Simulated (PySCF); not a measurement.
Isomers of C3H10O2Si2, mass 134.022 u with the commonest isotopes. Level of theory: CAM-B3LYP/def2-SVPD in PySCF (dipole) on a GFN2-xTB geometry, gas phase. One conformer each, none proved a minimum here; rigid rotors.

**Question.** Order these by radius of gyration √(Σ m r²/M), smallest first.
A. `[CH2:1]=[C:2]([CH2:3][SiH3:4])[O:5][SiH2:6][OH:7]` with C1–C2–C3–Si4 -117°, C1–C2–O5–Si6 -3°, C2–O5–Si6–O7 61°, O5–Si6–O7–H 49°
B. `C[Si]1(C)CO[SiH2]O1`
C. `[CH3:1][O:2][CH2:3][SiH2:4][SiH2:5][CH:6]=[O:7]` with C1–O2–C3–Si4 -174°, O2–C3–Si4–Si5 34°, C3–Si4–Si5–C6 24°, Si4–Si5–C6–O7 52°
D. `[O:1]=[C:2]([CH2:3][CH2:4][SiH3:5])[O:6][SiH3:7]` with O1–C2–C3–C4 26°, C2–C3–C4–Si5 -48°, O1–C2–O6–Si7 0°

**Answer.** B (1.873 Å), C (1.960 Å), A (2.209 Å), D (2.253 Å).

**Question.** Order these by rotational constant A, largest first.
A. `C[Si]1(C)CO[SiH2]O1`
B. `[CH2:1]=[C:2]([CH2:3][SiH3:4])[O:5][SiH2:6][OH:7]` with C1–C2–C3–Si4 -117°, C1–C2–O5–Si6 -3°, C2–O5–Si6–O7 61°, O5–Si6–O7–H 49°
C. `[O:1]=[C:2]([CH2:3][CH2:4][SiH3:5])[O:6][SiH3:7]` with O1–C2–C3–C4 26°, C2–C3–C4–Si5 -48°, O1–C2–O6–Si7 0°
D. `[CH3:1][O:2][CH2:3][SiH2:4][SiH2:5][CH:6]=[O:7]` with C1–O2–C3–Si4 -174°, O2–C3–Si4–Si5 34°, C3–Si4–Si5–C6 24°, Si4–Si5–C6–O7 52°

**Answer.** C (4564 MHz), B (2969 MHz), A (2846 MHz), D (1913 MHz).

**Question.** Order these by dipole moment, smallest first.
A. `[CH2:1]=[C:2]([CH2:3][SiH3:4])[O:5][SiH2:6][OH:7]` with C1–C2–C3–Si4 -117°, C1–C2–O5–Si6 -3°, C2–O5–Si6–O7 61°, O5–Si6–O7–H 49°
B. `[O:1]=[C:2]([CH2:3][CH2:4][SiH3:5])[O:6][SiH3:7]` with O1–C2–C3–C4 26°, C2–C3–C4–Si5 -48°, O1–C2–O6–Si7 0°
C. `C[Si]1(C)CO[SiH2]O1`
D. `[CH3:1][O:2][CH2:3][SiH2:4][SiH2:5][CH:6]=[O:7]` with C1–O2–C3–Si4 -174°, O2–C3–Si4–Si5 34°, C3–Si4–Si5–C6 24°, Si4–Si5–C6–O7 52°

**Answer.** A (0.90 D), C (1.62 D), D (1.95 D), B (2.66 D).

```
              SMILES  point group  Ia (u·Å²)  Ib (u·Å²)  Ic (u·Å²)      κ  μa (D)  μb (D)  μc (D)
C=C(C[SiH3])O[SiH2]O           C1     170.20     534.90     603.44  -0.90    0.83    0.27    0.20
  COC[SiH2][SiH2]C=O           C1     264.18     310.83     454.53   0.28    0.87    1.12    1.35
O=C(CC[SiH3])O[SiH3]           C1     110.72     582.48     667.03  -0.94    1.93    1.83    0.01
 C[Si]1(C)CO[SiH2]O1           Cs     177.59     380.48     382.74  -0.99    1.56    0.42    0.00
```

Cost: 4 timed runs behind this (TDDFT CAM-B3LYP/def2-SVPD; inputs of 17 atoms) took 64 s to 2.9 min of wall time each, on one thread of various Arm Neoverse and Intel Xeon processors. The hosts were shared with other jobs.
